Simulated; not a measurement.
Reactions of `B[SiH](C)S`.

Program: an electronic-structure code. Geometries: PBE0-D4/def2-TZVP. ΔE: electronic, gas phase. CCSD(T)/CBS adds triple-zeta CCSD(T) − MP2 to the extrapolated MP2 energy (def2 sets, frozen cores). This one scheme is used for every species. Functionals use def2-TZVPP. One conformer a species, not always the lowest.

```csv
reaction,CCSD/CBS(def2) (kJ/mol),ωB97X-V (kJ/mol),CCSD(T)/CBS(def2) (kJ/mol)
`B[SiH](C)S` + H₂S → `C[SiH](S)S` + BH₃,-84,-84,-86
`B[SiH](C)S` + CH₄ → `B[SiH](C)C` + H₂S,71,70,72
`B[SiH](C)S` + `N[SiH3]` → `C[SiH](S)N[SiH3]` + BH₃,-91,-88,-92
`B[SiH](C)S` + CH₃SH → `CS[SiH](C)S` + BH₃,-86,-86,-89
`B[SiH](C)S` + NH₃ → `C[SiH](N)S` + BH₃,-76,-74,-74
`B[SiH](C)S` + `BO[SiH2]SC` → `CS[SiH](C)S` + `BO[SiH2]B`,-2,-3,-3
`B[SiH](C)S` + `CC` → `B[SiH](C)CC` + H₂S,74,73,73
```

Largest T1 diagnostic: 0.013, for `BO[SiH2]B`.

Wall times of runs on species here: CCSD(T)/def2-TZVPP single point (16 runs), 0.3 s to 13 min each. They ran on 2 to 4 threads of various AMD EPYC, Arm Neoverse and Intel Xeon processors (where recorded), plus one NVIDIA H100 GPU for one of the runs. Some shared hosts and GPUs; development build.
